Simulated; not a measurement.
All-electron atom: Cs2+ in [Kr] 4d9 5s2 5p6 (not the ground configuration). Method: Dirac Kohn-Sham, PBE, spin-unpolarised, spherical densities, point nucleus; open shells fill j = l - 1/2 first; computed with a radial shooting solver on a logarithmic mesh with Libxc functionals.

Normalised radial functions P(r) = r R(r) (large component), r in bohr:

r	4p1/2	5p1/2	5p3/2
0.00091	0.0035	0.0013	0.0003
0.001051	0.0042	0.0016	0.0004
0.001223	0.0051	0.0019	0.0006
0.001413	0.0061	0.0023	0.0007
0.001632	0.0073	0.0028	0.0010
0.0019	0.0089	0.0034	0.0013
0.002194	0.0108	0.0041	0.0017
0.002534	0.0131	0.0050	0.0022
0.00295	0.0162	0.0061	0.0029
0.003406	0.0198	0.0075	0.0039
0.003934	0.0244	0.0092	0.0050
0.00458	0.0304	0.0115	0.0067
0.005289	0.0375	0.0142	0.0087
0.006158	0.0469	0.0178	0.0114
0.007111	0.0580	0.0220	0.0147
0.008213	0.0717	0.0271	0.0189
0.009561	0.0895	0.0339	0.0245
0.01104	0.1101	0.0417	0.0312
0.01275	0.1350	0.0511	0.0394
0.01485	0.1664	0.0630	0.0500
0.01714	0.2014	0.0763	0.0621
0.0198	0.2417	0.0915	0.0764
0.02305	0.2895	0.1096	0.0937
0.02662	0.3387	0.1281	0.1120
0.03074	0.3896	0.1473	0.1315
0.03579	0.4416	0.1669	0.1522
0.04133	0.4840	0.1827	0.1702
0.04774	0.5130	0.1934	0.1843
0.05557	0.5202	0.1956	0.1915
0.06418	0.4951	0.1856	0.1875
0.07412	0.4301	0.1602	0.1692
0.08629	0.3110	0.1142	0.1311
0.09965	0.1489	0.0519	0.0760
0.116	-0.0665	-0.0303	-0.0006
0.134	-0.2940	-0.1164	-0.0844
0.1547	-0.5146	-0.1985	-0.1687
0.1801	-0.6969	-0.2639	-0.2419
0.208	-0.7774	-0.2880	-0.2786
0.2402	-0.7311	-0.2610	-0.2680
0.2797	-0.5250	-0.1704	-0.1959
0.323	-0.1919	-0.0328	-0.0728
0.373	0.2310	0.1334	0.0857
0.4343	0.6967	0.3013	0.2564
0.5015	1.0711	0.4108	0.3802
0.5792	1.3089	0.4355	0.4286
0.6743	1.3702	0.3476	0.3712
0.7787	1.2577	0.1625	0.2131
0.8994	1.0288	-0.0902	-0.0207
1.047	0.7365	-0.3773	-0.3014
1.209	0.4772	-0.6158	-0.5475
1.396	0.2745	-0.7808	-0.7313
1.626	0.1332	-0.8505	-0.8273
1.877	0.0580	-0.8163	-0.8181
2.186	0.0202	-0.6968	-0.7192
2.524	0.0062	-0.5400	-0.5730
2.915	0.0015	-0.3777	-0.4125
3.394	0.0003	-0.2309	-0.2605
3.919	0.0000	-0.1286	-0.1500
4.526	0.0000	-0.0626	-0.0758
5.269	0.0000	-0.0247	-0.0313
6.086	0.0000	-0.0086	-0.0113
7.028	0.0000	-0.0024	-0.0034
8.182	0.0000	-0.0005	-0.0007
9.449	0.0000	-0.0001	-0.0001

4p1/2: eigenvalue -195.56 eV, 2 radial nodes at r = 0.111, 0.346 bohr, <r> = 0.716 bohr, 90 % of the charge inside 1.04 bohr. 5p1/2: eigenvalue -31.842 eV, 3 radial nodes at r = 0.110, 0.333, 0.857 bohr, <r> = 1.87 bohr, 90 % of the charge inside 2.73 bohr. 5p3/2: eigenvalue -29.859 eV, 3 radial nodes at r = 0.116, 0.346, 0.889 bohr, <r> = 1.95 bohr, 90 % of the charge inside 2.84 bohr.

Time and hardware: the run behind this took 0.21 s of wall time on one thread of Arm Neoverse N1. The host was shared with other jobs.
